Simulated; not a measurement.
All-electron atom: Fl XXXVIII in [Xe] 4f14 5d(3/2: 4, 5/2: 5) (not the ground configuration).

Calculated with a radial shooting solver on a logarithmic mesh with Libxc functionals: Dirac Kohn-Sham, relativistic LDA (MacDonald-Vosko exchange, VWN5 correlation), spin-unpolarised, spherical densities, finite nucleus; Fermi nuclear charge, rms radius 6.1 fm (estimated from 0.836 A^(1/3) + 0.57 fm).

Energy parts (hartree):
| part | energy |
|---|---|
| total | -48926.4381 |
| kinetic | 71073.5706 |
| electron-nucleus | -133307.2382 |
| Hartree | 13797.0384 |
| exchange-correlation | -489.8089 |

Orbitals (lengths in bohr, moments of r in powers of bohr; r(max) is where P^2 peaks; r(90%) holds 90 % of the orbital's charge):
| orbital | occ. | eigenvalue (hartree) | <r^2> | r(max) | <1/r> | r(90%) |
|---|---|---|---|---|---|---|
| 1s1/2 | 2 | -7358.768 | 0.0001339 | 0.005067 | 193.2 | 0.0183 |
| 2s1/2 | 2 | -1543.514 | 0.001893 | 0.03366 | 52.10 | 0.0635 |
| 2p1/2 | 2 | -1507.774 | 0.001207 | 0.02166 | 52.98 | 0.0532 |
| 2p3/2 | 4 | -1075.452 | 0.002352 | 0.03399 | 29.26 | 0.0715 |
| 3s1/2 | 2 | -447.5725 | 0.01253 | 0.09714 | 18.18 | 0.155 |
| 3p1/2 | 2 | -429.6839 | 0.01088 | 0.08805 | 18.30 | 0.147 |
| 3p3/2 | 4 | -324.4531 | 0.01680 | 0.1118 | 11.98 | 0.180 |
| 3d3/2 | 4 | -296.1800 | 0.01225 | 0.08427 | 11.88 | 0.159 |
| 3d5/2 | 6 | -278.4553 | 0.01373 | 0.09003 | 10.97 | 0.167 |
| 4s1/2 | 2 | -158.7813 | 0.05582 | 0.2146 | 7.763 | 0.318 |
| 4p1/2 | 2 | -149.9133 | 0.05382 | 0.2084 | 7.714 | 0.315 |
| 4p3/2 | 4 | -119.2929 | 0.07696 | 0.2513 | 5.556 | 0.375 |
| 4d3/2 | 4 | -105.4560 | 0.07228 | 0.2368 | 5.402 | 0.369 |
| 4d5/2 | 6 | -100.5256 | 0.07866 | 0.2476 | 5.076 | 0.384 |
| 4f5/2 | 6 | -82.44171 | 0.06584 | 0.2005 | 4.882 | 0.363 |
| 4f7/2 | 8 | -80.95163 | 0.06856 | 0.2051 | 4.760 | 0.369 |
| 5s1/2 | 2 | -70.69820 | 0.2018 | 0.4199 | 3.729 | 0.595 |
| 5p1/2 | 2 | -66.57323 | 0.2058 | 0.4215 | 3.652 | 0.603 |
| 5p3/2 | 4 | -56.62085 | 0.2766 | 0.4935 | 2.853 | 0.696 |
| 5d3/2 | 4 | -50.39109 | 0.2909 | 0.5006 | 2.711 | 0.720 |
| 5d5/2 | 5 | -48.81225 | 0.3104 | 0.5185 | 2.590 | 0.743 |

The highest occupied level is 5d5/2 at -1328.2 eV. The density falls to 0.001 e/bohr^3 at r = 1.27 bohr.

Cost: the run behind this took 0.14 s on one thread (processor not recorded).
